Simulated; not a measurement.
Consider the ligand exchange at the Si–C bond: `CC([SiH3])[SiH2]F` + `OB(Cl)CF` → `FCB(Cl)O[SiH3]` + `CC[SiH2]F`.

Computed with an electronic-structure code on PBE0-D4/def2-TZVP structures; ΔE is electronic, products minus reactants. CCSD(T)/CBS is the MP2 limit (def2-TZVPP, def2-QZVPP) plus CCSD(T) − MP2 in def2-TZVPP, frozen cores. This one scheme is used for every species. Functionals use def2-TZVPP. One conformer a species, not always the lowest.

Task: Is it downhill or uphill in electronic energy at CCSD(T)/CBS, and by how much? (An estimate is asked.)

Result: The calculation gave: Downhill: ΔE = -99.9 kJ/mol.

Task: What do these levels give: PBE-D4, PBE0-D4, B2PLYP, PBE, r2SCAN, HF/def2-TZVPP, CCSD/def2-TZVPP, HF/def2-QZVPP, MP2/def2-QZVPP, SCS-MP2/def2-QZVPP, MP2/CBS(def2), CCSD/CBS(def2)? (Best estimate.)

Result: Computed: PBE-D4 -85.0, PBE0-D4 -89.9, B2PLYP -106.4, PBE -88.0, r2SCAN -98.0, HF/def2-TZVPP -127.5, CCSD/def2-TZVPP -102.6, HF/def2-QZVPP -129.0, MP2/def2-QZVPP -100.3, SCS-MP2/def2-QZVPP -106.3, MP2/CBS(def2) -100.3, CCSD/CBS(def2) -103.8 kJ/mol.

Largest T1 diagnostic among the species: 0.012.

From PBE to PBE0 (25 % exact exchange), in def2-TZVPP and without D4, ΔE moves by −4.5 kJ/mol. In def2-TZVPP, CCSD(T) changes the Hartree–Fock value by +28.9 kJ/mol (the triples alone add +3.9 kJ/mol) and MP2 changes it by +28.4 kJ/mol. The D4 term adds +4.9 kJ/mol with B3LYP and +2.6 kJ/mol with PBE0; it sums over pairs of atoms, weighted by their polarisabilities, and B3LYP, whose exchange is more repulsive, gets the larger term.

B3LYP here is the variant with VWN-RPA as its local correlation; programs differ in this.

Wall-clock times of runs on species here (8 to 14 atoms): PBE-D4/def2-TZVPP single point (4 runs), 2.5 to 3.8 s each on 2 to 4 threads; CCSD(T)/def2-TZVPP single point (4 runs), 7.5 s to 17 min each on 2 to 4 threads, plus one NVIDIA H100 GPU for one of the runs. They ran on various AMD EPYC and Arm Neoverse processors. The hosts and some GPUs were shared with other jobs. The program was a development build.
